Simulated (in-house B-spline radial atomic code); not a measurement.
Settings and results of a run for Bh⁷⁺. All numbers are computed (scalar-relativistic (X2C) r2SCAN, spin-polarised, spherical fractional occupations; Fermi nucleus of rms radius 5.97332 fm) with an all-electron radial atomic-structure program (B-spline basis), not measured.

Command:
```bash
python run_scf.py task.json out
```
Settings (nuclear radius in fm, mass in u):
```
Z                107
configuration    [Rn] 5f14
hamiltonian      x2c
method           r2scan
spin_polarised   True
nucleus          fermi
rms_radius       5.97332
atomic_mass      270.13337
speed_of_light   137.035999084
```

Output (hartree, bohr):
```
 radial grid: 67 intervals, B-splines of order 8, outer radius 24.9351 bohr

 iter        energy (Eh)    residual
    1      -41552.166662    2.86e-01
    2      -41552.190475    2.15e-03
    3      -41552.190490    9.61e-04
    4      -41552.190493    4.81e-04
    5      -41552.190494    4.47e-05
    6      -41552.190494    1.48e-05
    7      -41552.190494    5.11e-07

 total energy                    -41552.19049
 kinetic                           56596.5211
 electron-nucleus                -112313.6573
 Hartree                           14814.4454
 exchange-correlation               -649.4996

 orbital      occ     eigenvalue          <r>       <r^2>       <1/r>       r_max
 1s up      1.000     -6214.6577   0.00965604 0.000140064     204.092    0.004794
 1s down    1.000     -6214.6577   0.00965604 0.000140064     204.092    0.004794
 2s up      1.000     -1240.2045    0.0436101  0.00233487     50.4434      0.0372
 2s down    1.000     -1240.2045    0.0436101  0.00233487     50.4434      0.0372
 2p up      3.000      -975.9507    0.0429792  0.00229231      30.693     0.03272
 2p down    3.000      -975.9507    0.0429792  0.00229231      30.693     0.03272
 3s up      1.000      -330.9816     0.115581   0.0154799     17.1322      0.1078
 3s down    1.000      -330.9816     0.115581   0.0154799     17.1322      0.1078
 3p up      3.000      -259.5243     0.122913   0.0176808     12.0156      0.1137
 3p down    3.000      -259.5243     0.122913   0.0176808     12.0156      0.1137
 3d up      5.000      -206.0215     0.114489   0.0153206     10.4625     0.09452
 3d down    5.000      -206.0215     0.114489   0.0153206     10.4625     0.09452
 4s up      1.000       -94.5177     0.248621   0.0699996     7.08673      0.2392
 4s down    1.000       -94.5177     0.248621   0.0699996     7.08673      0.2392
 4p up      3.000       -71.1464     0.273164   0.0849499     5.37697      0.2616
 4p down    3.000       -71.1464     0.273164   0.0849499     5.37697      0.2616
 4d up      5.000       -50.9707     0.284496   0.0931189     4.68969      0.2661
 4d down    5.000       -50.9707     0.284496   0.0931189     4.68969      0.2661
 5s up      1.000       -25.6115     0.499113    0.278739     3.15644      0.4816
 5s down    1.000       -25.6115     0.499113    0.278739     3.15644      0.4816
 5p up      3.000       -17.9510     0.567086    0.361066     2.48214       0.541
 5p down    3.000       -17.9510     0.567086    0.361066     2.48214       0.541
 4f up      7.000       -32.4303     0.272378   0.0857437     4.30823      0.2256
 4f down    7.000       -32.4303     0.272378   0.0857437     4.30823      0.2256
 5d up      5.000       -10.8468     0.649958    0.479057     2.06756      0.6014
 5d down    5.000       -10.8468     0.649958    0.479057     2.06756      0.6014
 6s up      1.000        -6.7654      1.04521     1.21581     1.35064      0.9781
 6s down    1.000        -6.7654      1.04521     1.21581     1.35064      0.9781
 6p up      3.000        -4.7438      1.25991     1.76648     1.04307       1.164
 6p down    3.000        -4.7438      1.25991     1.76648     1.04307       1.164
 5f up      7.000        -4.5177     0.817108    0.780963     1.59289      0.6851
 5f down    7.000        -4.5177     0.817108    0.780963     1.59289      0.6851

 Slater integrals (Eh)
   F0(6p up,6p up)               0.713067
   F2(6p up,6p up)               0.394123
   F0(6p up,6p down)             0.713067
   F2(6p up,6p down)             0.394123
   F0(6p up,5f up)               0.823685
   F2(6p up,5f up)               0.346671
   G2(6p up,5f up)               0.184112
   G4(6p up,5f up)               0.144187
   F0(6p up,5f down)             0.823685
   F2(6p up,5f down)             0.346671
   F0(6p down,6p down)           0.713067
   F2(6p down,6p down)           0.394123
   F0(6p down,5f up)             0.823685
   F2(6p down,5f up)             0.346671
   F0(6p down,5f down)           0.823685
   F2(6p down,5f down)           0.346671
   G2(6p down,5f down)           0.184112
   G4(6p down,5f down)           0.144187
   F0(5f up,5f up)               1.105140
   F2(5f up,5f up)               0.560767
   F4(5f up,5f up)               0.372087
   F6(5f up,5f up)               0.275686
   F0(5f up,5f down)             1.105140
   F2(5f up,5f down)             0.560767
   (list cut)
```

Time taken, with all properties: 0.49 s on 1 thread of Arm Neoverse V2 (shared host).

One-electron X2C: radii and densities carry no picture-change correction, so inner-shell <1/r> comes out high (for 1s by about 2 % at Z = 33, 5 % at 54, 10 % at 75, 30 % at 118) and <r> low.
